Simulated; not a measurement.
Gas-phase electronic energies from the program, PBE0-D4/def2-TZVP geometries. CBS: MP2 limit from def2 TZ/QZ plus the TZ coupled-cluster correction, frozen cores. Functionals use def2-TZVPP. For Ga outer-core shells are correlated without core-valence functions, which leaves a few kJ/mol of doubt a bond. Scalar relativity is left out up to krypton. One conformer a species, not always the lowest.

Consider the formal exchange of groups at the Si–C bond: `O=[C]([SiH3])[GaH2]` + `B[SiH](C)Cl` → `C[SiH](Cl)B[SiH3]` + `O=[CH][GaH2]`.

| level | ΔE (kcal/mol) |
| --- | --- |
| B97M-V | -3.1 |
| CAM-B3LYP-D4 | -1.4 |
| PBE | -1.8 |
| BLYP | 0.4 |
| PBE0 | -2.9 |
| CCSD/def2-SVP | -3.7 |
| HF/def2-TZVPP | -2.4 |
| SCS-MP2/def2-TZVPP | -1.0 |

(1) What does CCSD(T)/CBS give? (An estimate is asked.)

Largest T1 diagnostic among the species: 0.018.

## Answers

(1) Computed: -1.5 kcal/mol. The listed levels differ from it by -1.6, 0.1, -0.3, 1.9, -1.4, -2.2, -0.9, 0.5 kcal/mol.

From r2SCAN to r2SCAN0 (25 % exact exchange), in def2-TZVPP and without D4, ΔE moves by −0.9 kcal/mol. At CCSD(T), def2-SVP lies −1.6 kcal/mol from the extrapolated value and def2-TZVPP −0.4 kcal/mol. Leaving LDA and LC-ωPBE aside and taking each functional with its dispersion term where it has one, the values, not all of them listed here, spread over 3.1 kcal/mol, from PBE0-D4 to BLYP-D4.

CCSD(T)/CBS has its own doubt, a few kJ/mol and more with outer-core shells, so smaller differences from it don't rank the levels.

Wall times of runs on species here (6 to 13 atoms): BLYP-D4/def2-TZVPP single point (4 runs), 1.6 to 3.4 s each; CAM-B3LYP-D4/def2-TZVPP single point (4 runs), 2.3 to 6 s each; B97M-V/def2-TZVPP single point (4 runs), 6 to 14 s each; PBE0-D4/def2-TZVP vibrational analysis (4 runs), 58 s to 4 min each. They ran on 2 to 4 threads of Arm Neoverse V1 or Arm Neoverse V2. The hosts were shared, so the times are rough. The program was a development build.
